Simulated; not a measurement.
Two members of one family (Series MgMeX), computed with an electronic-structure code in the gas phase. The two geometries come from different levels. Binding counts from free atoms in the multiplicity of their measured ground term, without zero-point energy. A dash marks a value that wasn't run or was left out as unsound. The structures are stationary points that may keep the symmetry of their start. Remarks come from the PBE and PBE0 runs and from stability tests at other levels; not every state was tested. HOMO above LUMO (over both spins in singlets and doublets, within one spin in higher multiplets; at PBE or PBE0), or a gap under 0.15 eV within one spin, warns that the state may not be the lowest or that an electron is smeared out.

First: MgMe(NH2) (singlet, charge 0, B3LYP-D4/def2-TZVP geometry).

```xyz
8

Mg    0.101   -0.270   -0.164
C    -0.536    1.419    0.878
H    -1.450    1.223    1.446
H    -0.745    2.253    0.203
H     0.221    1.762    1.590
N     0.681   -1.804   -1.116
H     0.395   -2.079   -2.045
H     1.334   -2.504   -0.791
```

```csv
level,HOMO (eV),LUMO (eV),gap (eV),vertical IE (eV),vertical triplet (eV),binding per atom (eV)
PBE-D4/def2-SVP,-4.59,-1.13,3.47,–,–,3.31
PBE-D4/def2-TZVP,-4.77,-1.29,3.48,8.28,3.77,3.31
PBE0-D4/def2-SVP,-5.97,-0.48,5.49,–,–,3.26
PBE0-D4/def2-TZVP,-6.12,-0.62,5.49,8.49,4.04,3.25
r2SCAN0-D4/def2-TZVP,-6.32,-0.35,5.96,–,–,3.22
```

Remarks: gap within one spin near zero at PBE or PBE0 (+1 doublet), gap within one spin near zero at PBE or PBE0 (triplet).

Second: MgMe(CCH) (singlet, charge 0, PBE-D4/def2-TZVP geometry).

| atom | x (Å) | y (Å) | z (Å) |
| --- | --- | --- | --- |
| Mg1 | -0.009 | -0.001 | -0.004 |
| C2 | -1.535 | 0.599 | -1.291 |
| H3 | -1.585 | 1.695 | -1.380 |
| H4 | -2.521 | 0.255 | -0.942 |
| H5 | -1.391 | 0.197 | -2.307 |
| C6 | 1.484 | -0.583 | 1.250 |
| C7 | 2.384 | -0.930 | 2.007 |
| H8 | 3.172 | -1.233 | 2.669 |

Task: Estimate the same table for the second.

Result: 
| level | HOMO (eV) | LUMO (eV) | gap (eV) | vertical IE (eV) | vertical triplet (eV) | binding per atom (eV) |
| --- | --- | --- | --- | --- | --- | --- |
| PBE-D4/def2-SVP | -6.03 | -1.02 | 5.00 | – | – | 3.98 |
| PBE-D4/def2-TZVP | -6.09 | -1.22 | 4.87 | 9.01 | 4.62 | 3.96 |
| PBE0-D4/def2-SVP | -7.26 | -0.38 | 6.88 | – | – | 3.91 |
| PBE0-D4/def2-TZVP | -7.29 | -0.56 | 6.72 | 9.30 | 4.82 | 3.88 |
| r2SCAN0-D4/def2-TZVP | -7.42 | -0.28 | 7.13 | – | – | 3.82 |

Remarks: gap within one spin near zero at PBE or PBE0 (+1 doublet), gap within one spin near zero at PBE or PBE0 (triplet).

Wall-clock times with 8 atoms in the input: PBE-D4/def2-SVP single point (2 runs), 0.4 to 0.5 s each; PBE0-D4/def2-SVP single point (2 runs), 0.4 to 0.5 s each; PBE-D4/def2-TZVP single point (6 runs), 0.55 to 19 s each; r2SCAN0-D4/def2-TZVP single point (2 runs), 1.2 to 1.9 s each; PBE-D4/def2-TZVP relaxation, 2.9 s; PBE0-D4/def2-TZVP single point (6 runs), 1 to 13 s each; B3LYP-D4/def2-TZVP relaxation, 4.5 s. They ran on 4 threads of Arm Neoverse V1 or Arm Neoverse V2. Launch command: `dft run in.yaml --threads 4 --pin off --events-out ev --progress --plain --max-ram 3916MiB`. Each time covers all that its run computed. The hosts were shared with other jobs. The program was a development build.
